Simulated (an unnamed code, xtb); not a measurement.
PBE against B3LYP (VWN5) for BH3(SMe2), multiplicity 1. Each level is taken at its own relaxed geometries (xtb for GFN2-xTB; the unnamed code for the rest; where no basis is named, def2-TZVP; DFT functionals carry a dispersion term only where D3 is named).

The structure compared is the lowest at B3LYP (VWN5) among those that both levels reach and that pass the checks made (modes over 15 cm⁻¹, clear bonding, no singlet with degenerate open orbitals and, where defined, T1 under 0.022 for singlets or 0.03 for open shells and <S²> within 0.1 of the pure value). Its geometry at B3LYP (VWN5):

```xyz
13

B      0.8190     0.1638    -1.5502
H     -0.2868    -0.1345    -1.9312
H      1.1646     1.2890    -1.8119
H      1.6708    -0.6658    -1.7503
C     -0.0150    -1.4140     0.8227
S      0.6988     0.1938     0.4072
C     -0.7115     1.2746     0.7392
H     -0.9017    -1.5902     0.2151
H     -0.2524    -1.4525     1.8849
H      0.7407    -2.1613     0.5877
H     -1.5619     0.9650     0.1330
H     -0.4086     2.2803     0.4537
H     -0.9561     1.2517     1.8002
```
Charge 0, spin multiplicity 1.

```tsv
quantity	GFN2-xTB	PBE	B3LYP (VWN5)	PBE − B3LYP (VWN5)
mean B–H bond (Å)	1.187	1.216	1.206	+0.010
mean C–H bond (Å)	1.085	1.097	1.089	+0.008
mean S–B bond (Å)	1.972	1.929	1.961	-0.033
mean S–C bond (Å)	1.819	1.808	1.808	0.000
highest mode (cm⁻¹)	3068	3090	3146	-56
harmonic zero-point energy (kcal/mol)	66.03	65.30	67.02	-1.72
```

The ab initio and DFT runs are restricted. Only some starts were tried; other isomers or loose complexes may lie lower. Modes are matched by rank, not by symmetry. 

B3LYP (VWN5) is itself an approximate functional, so these are differences between two approximations. Differences are taken before rounding.
Bonds are judged by distance (1.2 times the sum of covalent radii, 1.32 for bridging hydrogen, 1.5 where pieces are held stiffly; atoms across a flat four-ring of two O, N, S or halogen bridges, and doubly bridged s-block atoms, are not joined).
